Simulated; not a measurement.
A set of 12 reactions (group exchange), with CCSD(T)/CBS values in kJ/mol:

```json
{"reaction": "`FCN[SiH2]Cl` + SiH₄ → `[SiH3]CN[SiH2]Cl` + H–F", "ΔE": "-43.8"}
{"reaction": "`OC(O)N[SiH3]` + `CC1BC1` → `CC1([SiH3])BC1` + `NC(O)O`", "ΔE": "22.4"}
{"reaction": "`ClBC[O][GeH3]` + `NC[SiH3]` → `NC[SiH2][GeH3]` + `OCBCl`", "ΔE": "-5.8"}
{"reaction": "`[SiH3]C#C[O][GeH3]` + `NC[SiH3]` → `NC[SiH2][GeH3]` + `OC#C[SiH3]`", "ΔE": "22.9"}
{"reaction": "`C#[C][GeH]([CH3])[F]` + `CN(C)C=O` → `C#[C][GeH2][F]` + `CC(=O)N(C)C`", "ΔE": "33.1"}
{"reaction": "`[NH2][GeH2][SiH2]O` + CH₃OH → `[NH2][GeH2][CH2]O` + `O[SiH3]`", "ΔE": "25.8"}
{"reaction": "`[GaH2][SeH]` + `C=C(O)Br` → `C=C(O)[Se][GaH2]` + HBr", "ΔE": "-19.0"}
{"reaction": "`[SiH3]OB(Cl)Cl` + `SCCS` → `SB(Cl)Cl` + `[SiH3]OCCS`", "ΔE": "99.8"}
{"reaction": "`CB(F)F` + `C=CC` → `C=CCB(C)F` + H–F", "ΔE": "150.9"}
{"reaction": "`[NH2][AlH][GeH2][F]` + `C#CNC` → `C[NH][AlH][NH2]` + `C#[C][GeH2][F]`", "ΔE": "-127.4"}
{"reaction": "`[OH][GeH2][SiH2]S` + `C=CCN` → `C=C[SiH2]S` + `N[CH2][GeH2][OH]`", "ΔE": "-6.0"}
{"reaction": "`CC(C)(C)[O][AlH2]` + `C=C(F)F` → `FC(F)=[CH][AlH2]` + `CC(C)(C)O`", "ΔE": "108.5"}
```

Calculated with an electronic-structure code (gas phase, PBE0-D4/def2-TZVP geometries, no zero-point term in ΔE). CCSD(T)/CBS adds triple-zeta CCSD(T) − MP2 to the extrapolated MP2 energy (def2 sets, frozen cores). This one scheme is used for every species. Functionals use def2-TZVPP. B3LYP here is the variant with VWN-RPA as its local correlation; programs differ in this. For Br, Ga, Ge, Se outer-core shells are correlated without core-valence functions, which leaves a few kJ/mol of doubt a bond. Scalar relativity is left out up to krypton. Each species was taken in one conformer, which may not be the lowest. Close contacts that the SMILES don't draw, and that count in the energies: Ga···O 2.18 Å in `C=C(O)[Se][GaH2]`.

(1) Give the mean, mean absolute and largest difference (level minus CCSD(T)/CBS, kJ/mol) for: PBE-D4, PBE0-D4, B3LYP-D4, B2PLYP, r2SCAN, B3LYP, HF/def2-TZVPP, CCSD/def2-TZVPP, CCSD(T)/def2-TZVPP, HF/def2-QZVPP, MP2/def2-QZVPP, HF/CBS(def2), MP2/CBS(def2), CCSD/CBS(def2). (An estimate is asked.)

The largest T1 diagnostic in the set is 0.014, for `CN(C)C=O` (customary mark 0.02).

CCSD(T)/CBS is a level of theory with its own doubt, and the functionals carry their triple-zeta basis error, so these figures describe this set and don't rank the functionals.

## Answers

(1) The calculation gave: 
| level | mean | mean absolute | largest |
| --- | --- | --- | --- |
| PBE-D4 | 2.6 | 11.7 | 41.0 |
| PBE0-D4 | 2.1 | 9.1 | 32.6 |
| B3LYP-D4 | 6.1 | 6.7 | 21.6 |
| B2PLYP | 5.7 | 6.4 | 15.7 |
| r2SCAN | 4.4 | 6.9 | 20.0 |
| B3LYP | 8.6 | 9.9 | 24.6 |
| HF/def2-TZVPP | 11.9 | 14.3 | 33.4 |
| CCSD/def2-TZVPP | 2.2 | 3.8 | 9.0 |
| CCSD(T)/def2-TZVPP | 1.0 | 2.9 | 6.8 |
| HF/def2-QZVPP | 12.1 | 15.0 | 32.7 |
| MP2/def2-QZVPP | -1.1 | 4.4 | -10.1 |
| HF/CBS(def2) | 12.2 | 15.1 | 32.6 |
| MP2/CBS(def2) | -1.6 | 4.0 | -10.1 |
| CCSD/CBS(def2) | 1.2 | 1.5 | 3.3 |

Wall-clock times of runs on species here (2 to 17 atoms): PBE-D4/def2-TZVPP single point (44 runs), 0.2 to 9.5 s each on 2 to 4 threads, plus one NVIDIA H100 GPU for 2 of the runs; PBE0-D4/def2-TZVPP single point (44 runs), 0.15 to 11 s each on 2 to 4 threads, plus one NVIDIA H100 GPU for 2 of the runs; CCSD(T)/def2-QZVPP single point (5 runs), 0.75 to 87 s each on 2 threads, plus one NVIDIA H100 GPU for one of the runs; MP2/def2-QZVPP single point (39 runs), 4.3 to 50 s each on 2 to 4 threads, plus one NVIDIA H100 GPU for 3 of the runs; CCSD(T)/def2-TZVPP single point (44 runs), 0.25 s to 17 min each on 2 to 4 threads, plus one NVIDIA H100 GPU for 4 of the runs; PBE0-D4/def2-TZVP vibrational analysis (31 runs), 1.2 s to 5.4 min each on 2 to 4 threads, plus one NVIDIA H100 GPU for one of the runs. They ran on various AMD EPYC, Arm Neoverse and Intel Xeon processors (where recorded). Some hosts and some GPUs were shared, and the program was a development build.
